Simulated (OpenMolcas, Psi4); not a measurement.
**How methods differ on SiCNCl2 (SMILES N#C[Si](Cl)Cl)**

SiCNCl2 has 5 atoms, charge 0, and is taken as a doublet. As SMILES, `N#C[Si](Cl)Cl`. The shape is that of a PBE0-D4/def2-TZVP optimisation.

```xyz
5

N     1.2016   -1.3213    1.4935
C     0.6798   -0.7110    0.6656
Si   -0.0198    0.1821   -0.7798
Cl   -1.9529   -0.3973   -0.9979
Cl    0.1411    2.1738   -0.4228
```

Each level gives the dipole moment (D). The values are calculated.

| level | kind | program | value (D) | CPU time |
| --- | --- | --- | --- | --- |
| USVWN5/def2-SVP | LDA | OpenMolcas | 2.49 | — |
| UBLYP/def2-SVP | GGA | OpenMolcas | 2.46 | — |
| UPBE/def2-SVP | GGA | OpenMolcas | 2.41 | — |
| U-r2SCAN/def2-SVP | meta-GGA | OpenMolcas | 2.47 | — |
| UM06-L/def2-SVP | meta-GGA | OpenMolcas | 2.51 | — |
| UTPSS/def2-SVP | meta-GGA | OpenMolcas | 2.38 | — |
| UBHLYP/def2-SVP | global hybrid | OpenMolcas | 2.54 | — |
| UM06-2X/def2-SVP (density fitting) | hybrid meta-GGA | Psi4 | 2.48 | 11 s |

The values span 2.38 to 2.54 D. Magnitudes only. Times are those of the runs behind each value, whatever else they computed, on shared processors of several kinds: orders of magnitude only.

Hardware for the timed runs behind this: one thread of Arm Neoverse V1 or Intel Xeon Platinum 8259CL (Skylake/Cascade Lake). The hosts were shared with other jobs.
